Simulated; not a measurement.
`[CH3][Zn][CH2][CH2][GeH3]` + `BS` → `B[S][GeH3]` + `C[CH2][Zn][CH3]`  (ligand exchange at a Ge–C bond)

Isolated molecules relaxed with PBE0-D4/def2-TZVP; ΔE leaves out vibrations. CCSD(T)/CBS adds triple-zeta CCSD(T) − MP2 to the extrapolated MP2 energy (def2 sets, frozen cores). This one scheme is used for every species. DFT in def2-TZVPP. B3LYP here is the variant with VWN-RPA as its local correlation; programs differ in this. For Ge outer-core shells are correlated without core-valence functions, which leaves a few kJ/mol of doubt a bond. Scalar relativity is left out up to krypton. One conformer a species, not always the lowest.

`[CH3][Zn][CH2][CH2][GeH3]`:

```xyz
15

C    -0.794   -2.788    1.014
Zn   -0.693   -0.855    0.842
C    -0.635    1.102    0.695
C    -0.242    1.650   -0.679
Ge    1.520    1.004   -1.231
H     0.203   -3.219    1.138
H    -1.397   -3.080    1.878
H    -1.243   -3.237    0.124
H     0.061    1.470    1.458
H    -1.619    1.489    0.989
H    -0.225    2.746   -0.696
H    -0.952    1.342   -1.451
H     1.493   -0.544   -1.192
H     1.917    1.452   -2.650
H     2.604    1.470   -0.240
```

`BS`:

Z-matrix (Å, degrees):
```
B
S 1 1.765
H 1 1.192 2 115.8
H 1 1.190 2 121.4 3 -180.0
H 2 1.344 1 99.2 3 180.0
```

`B[S][GeH3]`:

```xyz
8

B     0.811    0.254   -1.534
S     1.356   -0.275    0.064
Ge   -0.569   -0.214    1.211
H    -0.331    0.529   -1.753
H     1.644    0.322   -2.385
H    -1.106    1.222    1.200
H    -0.239   -0.662    2.641
H    -1.567   -1.176    0.555
```

`C[CH2][Zn][CH3]`:

```xyz
12

C    -1.947    0.623    0.526
C    -1.168   -0.618    0.091
Zn    0.742   -0.342   -0.224
C     2.642   -0.065   -0.536
H    -1.895    1.421   -0.220
H    -3.009    0.406    0.685
H    -1.565    1.039    1.462
H    -1.275   -1.408    0.843
H    -1.604   -1.030   -0.827
H     3.098    0.498    0.283
H     2.811    0.494   -1.461
H     3.170   -1.018   -0.621
```

```json
{"level": "BHLYP-D4", "ΔE (kJ/mol)": "-59.4", "difference from CCSD(T)/CBS": "-7.9"}
{"level": "ωB97X-V", "ΔE (kJ/mol)": "-55.0", "difference from CCSD(T)/CBS": "-3.5"}
{"level": "PBE-QIDH", "ΔE (kJ/mol)": "-57.4", "difference from CCSD(T)/CBS": "-5.9"}
{"level": "revPBE", "ΔE (kJ/mol)": "-62.8", "difference from CCSD(T)/CBS": "-11.3"}
{"level": "B3LYP", "ΔE (kJ/mol)": "-61.9", "difference from CCSD(T)/CBS": "-10.4"}
{"level": "r2SCANh", "ΔE (kJ/mol)": "-58.7", "difference from CCSD(T)/CBS": "-7.2"}
{"level": "MP2/def2-SVP", "ΔE (kJ/mol)": "-51.7", "difference from CCSD(T)/CBS": "-0.2"}
{"level": "MP2/def2-TZVPP", "ΔE (kJ/mol)": "-53.3", "difference from CCSD(T)/CBS": "-1.8"}
{"level": "HF/def2-QZVPP", "ΔE (kJ/mol)": "-67.7", "difference from CCSD(T)/CBS": "-16.2"}
{"level": "MP2/CBS(def2)", "ΔE (kJ/mol)": "-53.6", "difference from CCSD(T)/CBS": "-2.1"}
{"level": "CCSD(T)/CBS", "ΔE (kJ/mol)": "-51.5", "difference from CCSD(T)/CBS": "0"}
```

Largest T1 diagnostic among the species: 0.015.

Leaving LDA and LC-ωPBE aside and taking each functional with its dispersion term where it has one, the values, not all of them listed here, spread over 5.1 kJ/mol, from BHLYP-D4 to ωB97M-V. LDA lies +10.2 kJ/mol from PBE without D4. The D4 term adds +4.2 kJ/mol with B3LYP and +2.5 kJ/mol with PBE0; it sums over pairs of atoms, weighted by their polarisabilities, and B3LYP, whose exchange is more repulsive, gets the larger term.

CCSD(T)/CBS has its own doubt, a few kJ/mol and more with outer-core shells, so smaller differences from it don't rank the levels.

Wall times of runs on species here (5 to 15 atoms): CCSD(T)/def2-SVP single point (2 runs), 0.3 to 3.8 s each on 2 threads; BHLYP-D4/def2-TZVPP single point (4 runs), 0.66 to 9 s each on 2 threads, plus one NVIDIA H100 GPU for one of the runs; wB97X-V/def2-TZVPP single point (4 runs), 1.6 to 20 s each on 2 threads, plus one NVIDIA H100 GPU for one of the runs; CCSD(T)/def2-QZVPP single point, 12 s on 2 threads; MP2/def2-QZVPP single point, 21 s on 2 threads; PBE0-D4/def2-TZVP vibrational analysis (4 runs), 8 s to 3.3 min each on 2 threads, plus one NVIDIA H100 GPU for 2 of the runs. They ran on AMD EPYC 7R13 or Arm Neoverse V1. The hosts and some GPUs were shared, so the times are rough. The program was a development build.
